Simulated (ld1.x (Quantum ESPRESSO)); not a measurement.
# radium (Ra): one change to a TM semilocal potential, before and after

radium, norm-conserving Troullier–Martins (semilocal form), made with ld1.x (Quantum ESPRESSO) 7.5 (PBE, scalar-relativistic). Core [Rn], reference 6d0 7s2 7p0. Waves: 7p (bound, empty): rc 4.20 bohr; 6d (bound, empty): rc 3.35 bohr; 7s (bound): rc 4.20 bohr. Local part: the s channel. Core correction: none.

Change: wave 6d (bound): rc 3.35 bohr becomes 6d (bound): rc 4.80 bohr.

Cutoffs: the cutoffs (Ry, on a coarse ladder) from which the occupation-weighted sum of valence levels, in a spherical-Bessel basis at the reference potential, stays within 10 and 1 mRy of its value at 400 Ry; they do not see the model core or the augmentation charge, which bear on the density cutoff. Errors are all-electron minus pseudo energies relative to the spin-unpolarised reference configuration.

Predict the effect on cutoff, ghosts and configuration errors.

Both files are so soft that the ladder of cutoffs tells neither apart; the errors of the 7 common tests hardly move; neither file shows a bound ghost. A semilocal file is local in each channel, so a ghost entry of none says nothing of the separable form that plane-wave codes build from it.

```tsv
quantity	base	changed
cutoff, loose	6 Ry	6 Ry
cutoff, tight	6 Ry	6 Ry
bound ghosts	none	none
error for 6d0 7s1 7p0, meV [ΔE 5.45 eV]	+11	+11
error for 6d0 7s1.5 7p0, meV [ΔE 2.17 eV]	-0.3	-0.3
error for 6d0 7s1 7p1, meV [ΔE 2.34 eV]	+30	+30
error for 6d0 7s0 7p2, meV [ΔE 4.81 eV]	+186	+186
error for 6d1 7s0 7p0, meV [ΔE 7.08 eV]	+187	+171
error for 6d0.5 7s1.5 7p0, meV [ΔE 0.99 eV]	+31	+28
error for 6d1 7s1 7p0, meV [ΔE 1.98 eV]	+90	+83
```

Two timed runs behind this needed 1.7 s of wall time each, on one thread (processor not recorded).
